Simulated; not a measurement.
The numbers below are computed, except where a source is named.
Species: At4+. Configuration: [Xe] 4f14 5d9.5 6s2 6p1 6d0.5 (fractional occupations, a model configuration). Code: a radial shooting solver on a logarithmic mesh with Libxc functionals. Model: Dirac Kohn-Sham, PBE, spin-unpolarised, spherical densities, finite nucleus; open shells fill j = l - 1/2 first; Fermi nuclear charge, rms radius 5.5391 fm.

Radial electron density D(r) = 4 pi r^2 rho(r):

| r (bohr) | D(r) (e/bohr) |
|---|---|
| 0.001096 | 17.28 |
| 0.001276 | 21.29 |
| 0.001485 | 26.10 |
| 0.001729 | 31.80 |
| 0.002013 | 38.47 |
| 0.002362 | 46.61 |
| 0.00275 | 55.39 |
| 0.003201 | 65.11 |
| 0.003726 | 75.59 |
| 0.004338 | 86.50 |
| 0.00505 | 97.36 |
| 0.005926 | 108.0 |
| 0.006899 | 116.6 |
| 0.008032 | 123.0 |
| 0.00935 | 126.4 |
| 0.01089 | 126.5 |
| 0.01267 | 123.7 |
| 0.01487 | 118.7 |
| 0.01731 | 114.0 |
| 0.02015 | 111.8 |
| 0.02346 | 114.4 |
| 0.02731 | 122.8 |
| 0.03205 | 136.6 |
| 0.03732 | 150.5 |
| 0.04344 | 159.8 |
| 0.05057 | 160.1 |
| 0.05888 | 151.0 |
| 0.06854 | 137.6 |
| 0.08043 | 128.7 |
| 0.09364 | 131.7 |
| 0.109 | 143.7 |
| 0.1269 | 153.0 |
| 0.1477 | 147.4 |
| 0.172 | 125.5 |
| 0.2018 | 99.53 |
| 0.235 | 89.16 |
| 0.2735 | 95.60 |
| 0.3184 | 104.8 |
| 0.3707 | 100.7 |
| 0.435 | 79.76 |
| 0.5065 | 55.74 |
| 0.5896 | 39.17 |
| 0.6864 | 31.88 |
| 0.7991 | 28.58 |
| 0.9302 | 24.40 |
| 1.092 | 18.24 |
| 1.271 | 12.45 |
| 1.479 | 8.029 |
| 1.722 | 5.057 |
| 2.005 | 3.082 |
| 2.334 | 1.753 |
| 2.739 | 0.8749 |
| 3.189 | 0.4131 |
| 3.712 | 0.1798 |
| 4.322 | 0.06971 |
| 5.031 | 0.02215 |
| 5.857 | 0.005241 |
| 6.873 | 0.0007633 |

D(r) has 4 maxima, at r = 0.0101, 0.0471, 0.131, 0.331 bohr, and minima at 0.0202, 0.0837, 0.237 bohr, inside which lie 2.04, 11.02, 30.14 electrons.

Cost: the calculation behind this took 0.17 s of wall time on one thread of Arm Neoverse V2. The host was shared, so the time is rough.
